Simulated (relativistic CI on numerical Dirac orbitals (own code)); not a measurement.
## Calculated levels, Lr⁹¹⁺

Method of calculation: Dirac-Coulomb-Breit CI, orbitals from a KLI potential per configuration, QED by a radiative potential, unscaled Slater integrals (own radial code, finite nucleus).

Configurations in the expansion (outside the closed core [Ne]): 3s², 3s3p, 3p², 3s3d, 3d², 3p3d, 3p4s, 3s4s, 3d4s, 3s4p, 3s4d, 3s4f, 3s5s, 3s5p, 4s², 3s5d. Levels of other configurations are missing.

| No. | Configuration | Term | J | E (Ry) | % | Next component (%) | Landé g |
| --- | --- | --- | --- | --- | --- | --- | --- |
| 1 | 3s² | ¹S | 0 | 0.00 | 99 |  |  |
| 2 | 3s3p | ³P° | 0 | 18.03 | 100 |  |  |
| 3 | 3s3p | ³P° | 1 | 19.95 | 69 | 31 ¹P° | 1.300 |
| 4 | 3p² | ³P | 0 | 42.57 | 67 | 32 ¹S |  |
| 5 | 3s3p | ³P° | 2 | 159.12 | 100 |  | 1.468 |
| 6 | 3s3p | ¹P° | 1 | 163.31 | 68 | 31 ³P° | 1.131 |
| 7 | 3p² | ¹D | 2 | 180.82 | 42 | 21 ³P | 1.104 |
| 8 | 3p² | ³P | 1 | 181.85 | 98 | 2 3s3d ³D | 1.457 |
| 9 | 3s3d | ³D | 1 | 182.96 | 98 | 2 3p² ³P | 0.490 |
| 10 | 3s3d | ³D | 2 | 185.56 | 45 | 24 3p² ¹D | 1.107 |
| 11 | 3p3d | ³F° | 2 | 202.09 | 75 | 20 ¹D° | 0.732 |
| 12 | 3p3d | ³D° | 1 | 206.48 | 51 | 32 ¹P° | 0.805 |
| 13 | 3s3d | ³D | 3 | 210.73 | 100 |  | 1.304 |
| 14 | 3s3d | ¹D | 2 | 212.63 | 64 | 35 ³D | 1.036 |
| 15 | 3p3d | ³P° | 2 | 232.32 | 48 | 35 ³D° | 1.263 |
| 16 | 3p3d | ³F° | 3 | 232.77 | 47 | 31 ¹F° | 1.083 |
| 17 | 3p² | ³P | 2 | 323.66 | 66 | 34 ¹D | 1.301 |
| 18 | 3p² | ¹S | 0 | 325.93 | 67 | 33 ³P |  |
| 19 | 3p3d | ³D° | 2 | 344.97 | 53 | 22 ¹D° | 1.030 |
| 20 | 3p3d | ³F° | 3 | 346.01 | 52 | 38 ¹F° | 1.046 |
| 21 | 3p3d | ³P° | 1 | 346.12 | 55 | 39 ³D° | 1.053 |
| 22 | 3p3d | ³P° | 0 | 346.14 | 100 |  |  |
| 23 | 3d² | ³F | 2 | 367.57 | 69 | 26 ¹D | 0.761 |
| 24 | 3d² | ³P | 0 | 370.73 | 64 | 36 ¹S |  |
| 25 | 3p3d | ³F° | 4 | 371.51 | 100 |  | 1.222 |
| 26 | 3p3d | ¹D° | 2 | 372.78 | 45 | 43 ³P° | 1.194 |
| 27 | 3p3d | ³D° | 3 | 374.70 | 68 | 30 ¹F° | 1.201 |
| 28 | 3p3d | ¹P° | 1 | 376.18 | 62 | 28 ³P° | 1.061 |
| 29 | 3d² | ³F | 3 | 394.91 | 100 |  | 1.056 |
| 30 | 3d² | ³P | 2 | 396.20 | 50 | 26 ¹D | 1.144 |
| 31 | 3d² | ¹G | 4 | 396.49 | 77 | 23 ³F | 1.029 |
| 32 | 3d² | ³P | 1 | 396.95 | 100 |  | 1.475 |
| 33 | 3d² | ³F | 4 | 423.20 | 77 | 23 ¹G | 1.166 |
| 34 | 3d² | ¹D | 2 | 424.44 | 48 | 46 ³P | 1.179 |
| 35 | 3d² | ¹S | 0 | 427.50 | 63 | 36 ³P |  |
| 36 | 3s4s | ³S | 1 | 547.81 | 100 |  | 1.969 |
| 37 | 3s4s | ¹S | 0 | 549.75 | 100 |  |  |
| 38 | 3s4p | ³P° | 0 | 557.05 | 100 |  |  |
| 39 | 3s4p | ³P° | 1 | 557.18 | 67 | 33 ¹P° | 1.302 |
| 40 | 3p4s | ³P° | 0 | 568.97 | 100 |  |  |
| 41 | 3p4s | ³P° | 1 | 569.11 | 67 | 33 ¹P° | 1.302 |
| 42 | 3s4p | ³P° | 2 | 614.26 | 100 |  | 1.478 |
| 43 | 3s4p | ¹P° | 1 | 614.80 | 67 | 33 ³P° | 1.156 |
| 44 | 3s4d | ³D | 1 | 622.94 | 100 |  | 0.489 |
| 45 | 3s4d | ³D | 2 | 623.01 | 61 | 39 ¹D | 1.079 |
| 46 | 3s4d | ³D | 3 | 634.88 | 100 |  | 1.314 |
| 47 | 3s4d | ¹D | 2 | 635.08 | 61 | 39 ³D | 1.054 |
| 48 | 3s4f | ³F° | 2 | 639.50 | 100 |  | 0.656 |
| 49 | 3s4f | ³F° | 3 | 639.80 | 66 | 34 ¹F° | 1.035 |
| 50 | 3s4f | ³F° | 4 | 644.67 | 100 |  | 1.232 |
| 51 | 3s4f | ¹F° | 3 | 645.32 | 66 | 34 ³F° | 1.018 |
| 52 | 3p4s | ³P° | 2 | 710.87 | 100 |  | 1.473 |
| 53 | 3p4s | ¹P° | 1 | 711.39 | 67 | 33 ³P° | 1.134 |
| 54 | 3d4s | ³D | 1 | 732.04 | 100 |  | 0.468 |
| 55 | 3d4s | ³D | 2 | 732.18 | 61 | 39 ¹D | 1.073 |
| 56 | 3d4s | ³D | 3 | 760.12 | 100 |  | 1.307 |
| 57 | 3d4s | ¹D | 2 | 760.41 | 61 | 39 ³D | 1.037 |
| 58 | 3s5s | ³S | 1 | 788.11 | 100 |  | 1.973 |
| 59 | 3s5s | ¹S | 0 | 788.81 | 100 |  |  |
| 60 | 3s5p | ³P° | 0 | 792.60 | 100 |  |  |
| 61 | 3s5p | ³P° | 1 | 792.64 | 67 | 33 ¹P° | 1.307 |
| 62 | 3s5p | ³P° | 2 | 821.14 | 100 |  | 1.482 |
| 63 | 3s5p | ¹P° | 1 | 821.33 | 67 | 33 ³P° | 1.163 |
| 64 | 3s5d | ³D | 1 | 825.35 | 100 |  | 0.497 |
| 65 | 3s5d | ³D | 2 | 825.39 | 61 | 39 ¹D | 1.083 |
| 66 | 3s5d | ³D | 3 | 831.49 | 100 |  | 1.319 |
| 67 | 3s5d | ¹D | 2 | 831.59 | 61 | 39 ³D | 1.061 |
| 68 | 4s² | ¹S | 0 | 1100.86 | 100 |  |  |

Energies count from the lowest computed level; ° marks odd parity.

The mean weight of the leading LS term, summed over parents, in these 68 levels is 78 %, and that of the leading jj configuration (from the same eigenvectors) 99 %, so jj coupling describes them better and the LS labels are nominal.

At this charge energies of transitions that change n are usually good to better than 1 %, and those within a shell (Δn = 0) to a few per cent.

LS names give the leading component of a level, which can be under half, so a name can repeat, a term be missing and a line seem to break the LS rules.

The run behind this took 0.83 s of wall time on one thread (processor not recorded).
